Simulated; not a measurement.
Results of a calculation; reference values are marked as such.
Trend from Hf to Rn: ionisation energy by Delta-SCF between NIST ground configurations, and size. Level of theory: Dirac Kohn-Sham, PBEsol, spin-unpolarised, spherical densities, finite nucleus; open shells fill j = l - 1/2 first; Fermi nuclear charge, rms radius of each element as measured or else 0.836 A^(1/3) + 0.57 fm (a radial shooting solver on a logarithmic mesh with Libxc functionals).

species,configuration,configuration of the ion,IE (eV),NIST (eV),kind,-e(HOMO) (eV),outermost,<r> outermost (bohr)
Hf,[Xe] 4f14 5d2 6s2,[Xe] 4f14 5d1 6s2,6.740,6.825,exp.,2.849 (5d3/2),6s1/2,3.45
Ta,[Xe] 4f14 5d3 6s2,[Xe] 4f14 5d3 6s1,8.405,7.550,exp.,3.772 (5d3/2),6s1/2,3.31
W,[Xe] 4f14 5d4 6s2,[Xe] 4f14 5d4 6s1,8.803,7.864,exp.,4.682 (5d3/2),6s1/2,3.18
Re,[Xe] 4f14 5d5 6s2,[Xe] 4f14 5d5 6s1,9.200,7.834,exp.,4.839 (5d5/2),6s1/2,3.07
Os,[Xe] 4f14 5d6 6s2,[Xe] 4f14 5d6 6s1,9.556,8.438,exp.,5.705 (5d5/2),6s1/2,2.98
Ir,[Xe] 4f14 5d7 6s2,[Xe] 4f14 5d7 6s1,9.881,8.967,exp.,6.335 (6s1/2),6s1/2,2.89
Pt,[Xe] 4f14 5d9 6s1,[Xe] 4f14 5d9,9.218,8.959,exp.,5.628 (5d5/2),6s1/2,2.91
Au,[Xe] 4f14 5d10 6s1,[Xe] 4f14 5d10,9.450,9.226,exp.,5.813 (6s1/2),6s1/2,2.85
Hg,[Hg],[Xe] 4f14 5d10 6s1,10.746,10.438,exp.,6.873 (6s1/2),6s1/2,2.68
Tl,[Hg] 6p1,[Hg],5.955,6.108,exp.,2.843 (6p1/2),6p1/2,3.43
Pb,[Hg] 6p2,[Hg] 6p1,7.399,7.417,exp.,4.018 (6p1/2),6p1/2,3.07
Bi,[Hg] 6p3,[Hg] 6p2,6.939,7.286,exp.,3.723 (6p3/2),6p3/2,3.24
Po,[Hg] 6p4,[Hg] 6p3,8.233,8.418,exp.,4.769 (6p3/2),6p3/2,2.97
At,[Hg] 6p5,[Hg] 6p4,9.486,9.318,exp.,5.791 (6p3/2),6p3/2,2.76
Rn,[Rn],[Hg] 6p5,10.718,10.749,exp.,6.808 (6p3/2),6p3/2,2.59

Reference values: NIST Atomic Spectra Database (exp. = measured, semi-emp. = semi-empirical, theory = theoretical value adopted there). Spin polarisation and multiplet splitting are left out, so open shells lie too high by an amount that depends on their filling.

Beside tabulated values, note that spin-unpolarised runs miss the spin-polarisation part of the exchange energy of open shells.

Time and hardware: 30 timed runs behind this took 0.18 to 0.21 s of wall time each (median 0.19 s), on one thread (processor not recorded).
